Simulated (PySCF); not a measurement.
**Po²⁺ (polonium, charge +2) across methods**

[Xe] 4f14 5d10 6s2 6p2, high-spin 3P determinant. Computed with PySCF 2.14 in x2c-TZVPPall with one added diffuse shell each of s, p, d, f type (12s8p7d4f, 99 functions), with scalar relativity by spin-free X2C-1e.

```
method   E (hartree)  mean ε 6s α (eV)  mean ε 6s β (eV)  mean ε 6p α (eV)  Σ⟨r²⟩ (bohr²)   ⟨S²⟩
   PBE     -22196.91           -34.443           -33.071           -21.869          52.41  2.001
r2SCAN     -22196.82           -35.053           -33.142           -22.263          52.29  2.003
 B97-3     -22196.27           -36.148           -34.085           -22.937          52.25  2.002
   UHF  -22190.61843           -40.509           -35.939           -26.005          52.76  2.007
  PBE0     -22196.60           -36.225           -34.109           -23.097          52.35  2.002
   LDA     -22183.70           -34.741           -33.578           -21.994          52.32  2.001
  BLYP     -22198.05           -34.236           -33.127           -21.619          52.53  2.001
  PW91     -22198.88           -34.541           -33.184           -21.937          52.40  2.001
```

Spin-orbit coupling is strong in this species (close to jj coupling), so the high-spin LS determinant is a model state, not a physical level.
